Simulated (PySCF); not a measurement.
PySCF was given this input:
```python
from pyscf import gto, scf, dft

mol = gto.M(
    atom='''
Br   -0.89420503    1.58532861    0.04894498
C     0.00008981   -0.00042773    0.01522418
Br   -0.92646503   -1.56696295   -0.03942971
Br    1.82065466   -0.01829233   -0.01212513
''',
    basis='def2-svp',
    charge=1,
    spin=4,
    verbose=4,
)

mf = dft.ROKS(mol)
mf.xc = 'm062x'
mf = mf.density_fit(auxbasis='def2-universal-jkfit')
mf.kernel()
```

Q: What does this run give for the total energy, number of basis functions, nuclear repulsion energy, Mulliken (on the basis functions themselves) charges in atom order?

A: 
| Property | Value |
|---|---|
| total energy | -7759.032512 Ha |
| number of basis functions | 110 |
| nuclear repulsion energy | 799.7405 Eh |
| Mulliken (on the basis functions themselves) charges in atom order | Br1 0.40, C2 -0.34, Br3 0.40, Br4 0.54 |

These values belong to a quintet (`spin=4`, four unpaired electrons), an excited state of CBr3+, whose ground state is a closed-shell singlet. Nor is it the lowest quintet: the SCF passed through -7759.0329 Ha before it converged slightly higher.
